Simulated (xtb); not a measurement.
BaCl₂, singlet, from a rough starting geometry (GFN-xTB shapes and energies of metal compounds can be far from the true ones).

xtb was given this input:
```
$ xtb mol.xyz --gfn 2 --opt vtight --json

# file mol.xyz
3

Ba    -0.00677875    -0.00606751     0.04938892
Cl     1.86540941     0.42503484    -1.75891598
Cl    -1.89940875    -0.48579782     1.77301530
```

**Question.** Predict the dipole moment from GFN2-xTB run with xtb.

**Answer.** 5.27 D

**Question.** Give the total energy at the end of the optimisation at the level GFN2-xTB.

**Answer.** -9.6658 Eh

**Question.** Give the HOMO-LUMO gap at the level GFN2-xTB.

**Answer.** 1.72 eV
